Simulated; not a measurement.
`N[CH2][ZnH]` + `C=C=CCO` → `C=C=[CH][ZnH]` + `NCCO`  (formal exchange of groups at a Zn–C bond)

Computed with an electronic-structure code on PBE0-D4/def2-TZVP structures; ΔE is electronic, products minus reactants. CCSD(T)/CBS is the MP2 limit (def2-TZVPP, def2-QZVPP) plus CCSD(T) − MP2 in def2-TZVPP, frozen cores. This one scheme is used for every species. DFT in def2-TZVPP. Scalar relativity is left out up to krypton. Each species was taken in one conformer, which may not be the lowest.

`N[CH2][ZnH]`:

```xyz
8

N    -0.589   -1.061    0.273
C    -0.370    0.279   -0.282
Zn    1.523    0.778   -0.135
H    -0.425   -1.073    1.271
H    -1.548   -1.360    0.138
H    -1.037    1.055    0.122
H    -0.576    0.238   -1.358
H     3.021    1.143   -0.027
```

`C=C=CCO`:

```xyz
11

C     0.878   -1.511    1.468
C     0.213   -0.940    0.508
C    -0.435   -0.356   -0.459
C    -0.083    1.001   -0.994
O    -1.156    1.913   -0.876
H     0.606   -1.362    2.508
H     1.723   -2.158    1.258
H    -1.295   -0.852   -0.904
H     0.822    1.370   -0.498
H     0.126    0.936   -2.065
H    -1.399    1.959    0.053
```

`C=C=[CH][ZnH]`:

```xyz
8

C    -0.971    0.363   -1.419
C    -0.237    0.486   -0.347
C     0.496    0.547    0.725
Zn    1.049   -1.111    1.533
H    -0.520    0.320   -2.405
H    -2.053    0.320   -1.356
H     0.763    1.527    1.116
H     1.474   -2.451    2.153
```

`NCCO`:

Z-matrix (Å, degrees):
```
C
C 1 1.507
N 1 1.452 2 109.8
H 1 1.102 2 108.1 3 125.1
H 1 1.095 2 108.2 3 -119.0
O 2 1.418 1 107.7 3 -64.9
H 2 1.098 1 109.7 3 174.4
H 2 1.097 1 109.0 3 55.4
H 3 1.013 1 108.8 2 58.0
H 3 1.012 1 110.8 2 175.8
H 6 0.959 2 108.8 1 167.1
```

CCSD(T)/CBS gives -0.55 eV.

(1) Another level gave -0.47 eV. Which?
A. HF/def2-TZVPP
B. CAM-B3LYP-D4/def2-TZVPP
C. r2SCAN0/def2-TZVPP
D. BLYP/def2-TZVPP

Largest T1 diagnostic among the species: 0.015.

## Answers

(1) D. BLYP -0.47, CAM-B3LYP-D4 -0.55, r2SCAN0 -0.60, HF/def2-TZVPP -0.65 eV.

From PBE to PBE0 (25 % exact exchange), in def2-TZVPP and without D4, ΔE moves by −0.06 eV. Leaving LDA and LC-ωPBE aside and taking each functional with its dispersion term where it has one, the values, not all of them listed here, spread over 0.12 eV, from r2SCAN0-D4 to BLYP-D4. LDA lies −0.05 eV from PBE without D4.

Wall times of runs on species here (8 to 11 atoms): BLYP-D4/def2-TZVPP single point (4 runs), 1.4 to 7 s each on 2 to 4 threads; PBE0-D4/def2-TZVPP single point (4 runs), 1.7 to 7.5 s each on 2 to 4 threads; B3LYP-D4/def2-TZVPP single point (4 runs), 2.8 to 14 s each on 2 to 4 threads; MP2/def2-QZVPP single point, 15 s on 4 threads; PBE0-D4/def2-TZVP relaxation (4 runs), 19 to 79 s each on 2 to 4 threads; PBE0-D4/def2-TZVP vibrational analysis (4 runs), 92 s to 4.9 min each on 2 to 4 threads. They ran on AMD EPYC 7B13 or Arm Neoverse V2 (where recorded). Some hosts were shared, and the program was a development build.
